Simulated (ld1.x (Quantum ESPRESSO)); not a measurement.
# Logarithmic derivatives: N, PAW

ld1.x (Quantum ESPRESSO) 7.5 input, shortened:

```
&input
   title='N', zed=7., rel=1, dft='PBE', iswitch=3,
   config='[He] 2s2 2p2'
 /
 &inputp
   pseudotype=3, lpaw=.true., tm=.true., lloc=-1, rcloc=1.00,
   nlcc=.true., new_core_ps=.true., rcore=0.85,
   which_augfun='PSQ', rmatch_augfun_nc=.true.
 /
4
2S  1  0   2.00   0.00  0.65  0.85  0.0
2S  1  0   0.00  -1.95  0.65  0.85  0.0
2P  2  1   2.00   0.00  1.45  1.70  0.0
2P  2  1   0.00   2.65  1.45  1.70  0.0
 &test
   configts(1)='2s2 2p2'
 /
```

The phase is arctan(r·u′/u) with u = r·R(r), unwrapped; energies in Ry, scanned from -4 to 5 Ry. A pole is an energy at which the radial function vanishes at the test radius. The pseudo phase is shifted by a multiple of π to meet the all-electron one at the reference energy, and phase errors are pseudo minus all-electron; the curves can meet again beyond the range given. Levels narrower than the energy grid can be missing from the lists of poles.

Task: For each channel, where are the poles, and over which energies does the pseudopotential scatter like the atom?

Result:

| channel | radius (bohr) | reference energy (Ry) | poles, all-electron | poles, pseudo | unbroken range about the reference energy with phases within 0.05 rad | phase error 1 Ry above the reference energy (rad) |
| --- | --- | --- | --- | --- | --- | --- |
| s | 1.84 | -2.39 | -1.40 | -1.40 | the whole range | -0.000 |
| p | 1.84 | -1.52 | -0.63 | -0.69 | -2.2 to 3.2 | -0.018 |

The ghost test of this file was not conclusive. Its overlap operator is not positive definite in a basis up to 400 Ry (lowest eigenvalue p -0.33), so the file is unfit for use: the generalised eigenproblem breaks down once the basis is large enough, and its test numbers describe a broken file.

Phases in the p channel:

```json
{"E (Ry)": "-4.00", "all-electron": "1.215", "pseudo": "1.181"}
{"E (Ry)": "-3.76", "all-electron": "1.192", "pseudo": "1.157"}
{"E (Ry)": "-3.52", "all-electron": "1.164", "pseudo": "1.127"}
{"E (Ry)": "-3.28", "all-electron": "1.128", "pseudo": "1.090"}
{"E (Ry)": "-3.04", "all-electron": "1.080", "pseudo": "1.040"}
{"E (Ry)": "-2.80", "all-electron": "1.013", "pseudo": "0.970"}
{"E (Ry)": "-2.56", "all-electron": "0.912", "pseudo": "0.866"}
{"E (Ry)": "-2.32", "all-electron": "0.744", "pseudo": "0.694"}
{"E (Ry)": "-2.08", "all-electron": "0.428", "pseudo": "0.381"}
{"E (Ry)": "-1.84", "all-electron": "-0.147", "pseudo": "-0.172"}
{"E (Ry)": "-1.60", "all-electron": "-0.785", "pseudo": "-0.787"}
{"E (Ry)": "-1.36", "all-electron": "-1.167", "pseudo": "-1.169"}
{"E (Ry)": "-1.12", "all-electron": "-1.368", "pseudo": "-1.377"}
{"E (Ry)": "-0.88", "all-electron": "-1.488", "pseudo": "-1.502"}
{"E (Ry)": "-0.64", "all-electron": "-1.568", "pseudo": "-1.585"}
{"E (Ry)": "-0.40", "all-electron": "-1.627", "pseudo": "-1.647"}
{"E (Ry)": "-0.16", "all-electron": "-1.675", "pseudo": "-1.696"}
{"E (Ry)": "0.08", "all-electron": "-1.716", "pseudo": "-1.738"}
{"E (Ry)": "0.32", "all-electron": "-1.753", "pseudo": "-1.776"}
{"E (Ry)": "0.56", "all-electron": "-1.788", "pseudo": "-1.812"}
{"E (Ry)": "0.80", "all-electron": "-1.824", "pseudo": "-1.847"}
{"E (Ry)": "1.04", "all-electron": "-1.862", "pseudo": "-1.884"}
{"E (Ry)": "1.28", "all-electron": "-1.903", "pseudo": "-1.924"}
{"E (Ry)": "1.52", "all-electron": "-1.950", "pseudo": "-1.968"}
{"E (Ry)": "1.76", "all-electron": "-2.004", "pseudo": "-2.020"}
{"E (Ry)": "2.00", "all-electron": "-2.071", "pseudo": "-2.082"}
{"E (Ry)": "2.24", "all-electron": "-2.154", "pseudo": "-2.160"}
{"E (Ry)": "2.48", "all-electron": "-2.263", "pseudo": "-2.264"}
{"E (Ry)": "2.72", "all-electron": "-2.408", "pseudo": "-2.408"}
{"E (Ry)": "2.96", "all-electron": "-2.605", "pseudo": "-2.617"}
{"E (Ry)": "3.20", "all-electron": "-2.867", "pseudo": "-2.921"}
{"E (Ry)": "3.44", "all-electron": "-3.181", "pseudo": "-3.317"}
{"E (Ry)": "3.68", "all-electron": "-3.498", "pseudo": "-3.718"}
{"E (Ry)": "3.92", "all-electron": "-3.766", "pseudo": "-4.032"}
{"E (Ry)": "4.16", "all-electron": "-3.970", "pseudo": "-4.250"}
{"E (Ry)": "4.40", "all-electron": "-4.119", "pseudo": "-4.401"}
{"E (Ry)": "4.64", "all-electron": "-4.228", "pseudo": "-4.511"}
{"E (Ry)": "4.88", "all-electron": "-4.311", "pseudo": "-4.596"}
```

Timing: the calculation behind this took 2.7 s of wall time on one thread (processor not recorded).
